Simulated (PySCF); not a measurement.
Species: CH₉GeOPSi.
Cartesian coordinates in Å at the PBE0-D3(BJ)/def2-SVP level; atoms count from 1:
```xyz
14
CH9GeOPSi angstrom
C     -2.0361   -0.5027   -0.2958
Si    -1.0637   -0.2002    1.2749
O      0.0655    1.0034    1.0694
Ge     1.4296    1.2650   -0.0430
P      2.9355   -0.4997   -0.0258
H     -2.5417    0.4173   -0.6281
H     -2.8044   -1.2753   -0.1323
H     -1.3831   -0.8470   -1.1137
H     -1.9755    0.2365    2.3728
H     -0.3886   -1.4729    1.6914
H      2.1142    2.5493    0.4483
H      0.8739    1.4355   -1.4724
H      1.9188   -1.4739   -0.2741
H      2.8569   -0.6522    1.3925
```

Linear response at wB97X-D/def2-SVPD (PySCF, frozen core in the response, non-relativistic). Isolated species at its PBE0-D3(BJ)/def2-SVP geometry (one conformer only). The wB97X-D/def2-SVPD calculation is non-relativistic and has no spin–orbit coupling, an omission that weighs most on germanium.

Static isotropic polarisability: 99.49 au (14.74 Å³), principal values 89.8, 96.7, 112.0 au.

Problem. What is the polarisability at 1064 nm and at the sodium D line?

Solution. 100.55 au at 1064 nm (+1.1 %), 103.04 au at 589.3 nm (+3.6 %). The rise at 589.3 nm is 3.37 times that at 1064 nm; a pure ω² law gives 3.26. The lowest singlet lies at 188 nm, shorter than both wavelengths.

Problem. What is the isotropic C6 coefficient between two such molecules, C6 = (3/π)∫α(iω)² dω?

Solution. 3456 au (Eh·bohr⁶) by a ten-point quadrature over imaginary frequencies, which is 2060 eV·Å⁶ or 199 J·nm⁶/mol.

Problem. Which effective excitation energy ω̄ makes London's formula C6 = (3/4)α²ω̄ exact here?

Solution. ω̄ = 4·C6/(3α²) = 0.465 Eh = 12.7 eV. A one-pole form α(ω) = α/(1 − ω²/ω̄²) fitted to the 1064 nm value gives 11.4 eV.

Problem. What n − 1 at the D line would an ideal gas of it have at 273.15 K and 1 atm (2.6868 × 10¹⁹ cm⁻³), by n − 1 = 2π·N·α′?

Solution. 25.78 × 10⁻⁴, a formal value whether or not that pressure can be reached.

Problem. How many electrons N does the Slater–Kirkwood formula C6 = (3/4)·√N·α^(3/2) need to give this C6?

Solution. N = (4·C6/3)²/α³ = 21.6; the species has 84 electrons in all.

Problem. How anisotropic is the static polarisability, by Δα² = ½[(α1 − α2)² + (α2 − α3)² + (α3 − α1)²]?

Solution. Δα = 19.6 au, or 0.20 of the isotropic value.

Problem. What does −C6/R⁶ come to at R = 12 Å between centres?

Solution. -67 J/mol. This is the leading, orientation-averaged term; C8 and higher terms are left out.

Note: wB97X-D ran without an empirical dispersion term, which enters the total energy and its gradient alone.

The TDDFT wB97X-D/def2-SVPD run behind this (14 atoms in its input) took 1.7 min on one thread (processor not recorded).
